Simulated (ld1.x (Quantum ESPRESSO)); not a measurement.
## Logarithmic derivatives: neptunium, TM

ld1.x (Quantum ESPRESSO) 7.5 input, shortened:

```
&input
   title='Np', zed=93., rel=1, dft='PBE', iswitch=3,
   config='[Rn] 5f4 6d1 7s2 7p0'
 /
 &inputp
   pseudotype=2, tm=.true., lloc=1,
   nlcc=.true.
 /
4
7S  1  0   2.00   0.00  3.00  3.00  0.0
6D  3  2   1.00   0.00  3.20  3.20  0.0
5F  4  3   4.00   0.00  1.00  1.00  0.0
6P  2  1   6.00   0.00  2.60  2.60  0.0
 &test
   configts(1)='5f4 6p6 6d1 7s2 7p0'
 /
```

The phase is arctan(r·u′/u) with u = r·R(r), unwrapped; energies in Ry, scanned from -4 to 5 Ry. A pole is an energy at which the radial function vanishes at the test radius. The pseudo phase is shifted by a multiple of π to meet the all-electron one at the reference energy, and phase errors are pseudo minus all-electron; the curves can meet again beyond the range given. Levels narrower than the energy grid can be missing from the lists of poles.

**Question.** For each channel, where are the poles, and over which energies does the pseudopotential scatter like the atom?

**Answer.**

```csv
channel,radius (bohr),reference energy (Ry),"poles, all-electron","poles, pseudo",unbroken range about the reference energy with phases within 0.05 rad,phase error 1 Ry above the reference energy (rad)
s,3.49,-0.32,"-3.66, 1.17","-0.96, 1.15, 4.56",-0.8 to 2.2,+0.002
p,3.49,-1.76,"-1.69, 2.50","-1.69, 2.02",below -0.1,-0.007
d,3.49,-0.17,"0.39, 4.58","0.38, 4.08",below 1.5,-0.007
f,3.49,-0.31,"-0.27, 2.79","-0.27, 2.80",below 1.0,-0.012
```

Note: ghost state, extra bound levels that the all-electron valence spectrum of the same l lacks: s at -13.3 eV. A true bound ghost makes a file unfit for plane-wave use.

Phases in the d channel:

```json
{"E (Ry)": "-4.00", "all-electron": "1.423", "pseudo": "1.423"}
{"E (Ry)": "-3.76", "all-electron": "1.419", "pseudo": "1.418"}
{"E (Ry)": "-3.52", "all-electron": "1.413", "pseudo": "1.413"}
{"E (Ry)": "-3.28", "all-electron": "1.407", "pseudo": "1.407"}
{"E (Ry)": "-3.04", "all-electron": "1.400", "pseudo": "1.400"}
{"E (Ry)": "-2.80", "all-electron": "1.392", "pseudo": "1.392"}
{"E (Ry)": "-2.56", "all-electron": "1.382", "pseudo": "1.382"}
{"E (Ry)": "-2.32", "all-electron": "1.371", "pseudo": "1.371"}
{"E (Ry)": "-2.08", "all-electron": "1.358", "pseudo": "1.358"}
{"E (Ry)": "-1.84", "all-electron": "1.341", "pseudo": "1.341"}
{"E (Ry)": "-1.60", "all-electron": "1.320", "pseudo": "1.320"}
{"E (Ry)": "-1.36", "all-electron": "1.291", "pseudo": "1.291"}
{"E (Ry)": "-1.12", "all-electron": "1.249", "pseudo": "1.248"}
{"E (Ry)": "-0.88", "all-electron": "1.179", "pseudo": "1.178"}
{"E (Ry)": "-0.64", "all-electron": "1.036", "pseudo": "1.035"}
{"E (Ry)": "-0.40", "all-electron": "0.592", "pseudo": "0.591"}
{"E (Ry)": "-0.16", "all-electron": "-0.776", "pseudo": "-0.776"}
{"E (Ry)": "0.08", "all-electron": "-1.363", "pseudo": "-1.364"}
{"E (Ry)": "0.32", "all-electron": "-1.540", "pseudo": "-1.543"}
{"E (Ry)": "0.56", "all-electron": "-1.633", "pseudo": "-1.637"}
{"E (Ry)": "0.80", "all-electron": "-1.700", "pseudo": "-1.706"}
{"E (Ry)": "1.04", "all-electron": "-1.764", "pseudo": "-1.775"}
{"E (Ry)": "1.28", "all-electron": "-1.838", "pseudo": "-1.860"}
{"E (Ry)": "1.52", "all-electron": "-1.943", "pseudo": "-1.991"}
{"E (Ry)": "1.76", "all-electron": "-2.128", "pseudo": "-2.256"}
{"E (Ry)": "2.00", "all-electron": "-2.542", "pseudo": "-2.932"}
{"E (Ry)": "2.24", "all-electron": "-3.401", "pseudo": "-3.860"}
{"E (Ry)": "2.48", "all-electron": "-4.055", "pseudo": "-4.272"}
{"E (Ry)": "2.72", "all-electron": "-4.327", "pseudo": "-4.444"}
{"E (Ry)": "2.96", "all-electron": "-4.459", "pseudo": "-4.537"}
{"E (Ry)": "3.20", "all-electron": "-4.536", "pseudo": "-4.595"}
{"E (Ry)": "3.44", "all-electron": "-4.587", "pseudo": "-4.637"}
{"E (Ry)": "3.68", "all-electron": "-4.625", "pseudo": "-4.669"}
{"E (Ry)": "3.92", "all-electron": "-4.654", "pseudo": "-4.696"}
{"E (Ry)": "4.16", "all-electron": "-4.677", "pseudo": "-4.720"}
{"E (Ry)": "4.40", "all-electron": "-4.698", "pseudo": "-4.743"}
{"E (Ry)": "4.64", "all-electron": "-4.716", "pseudo": "-4.765"}
{"E (Ry)": "4.88", "all-electron": "-4.734", "pseudo": "-4.790"}
```

The phases are scanned on a grid, which can step over a narrow ghost, so a range of agreement may be shorter than given.

The calculation behind this took 3.3 s of wall time on one thread (processor not recorded).
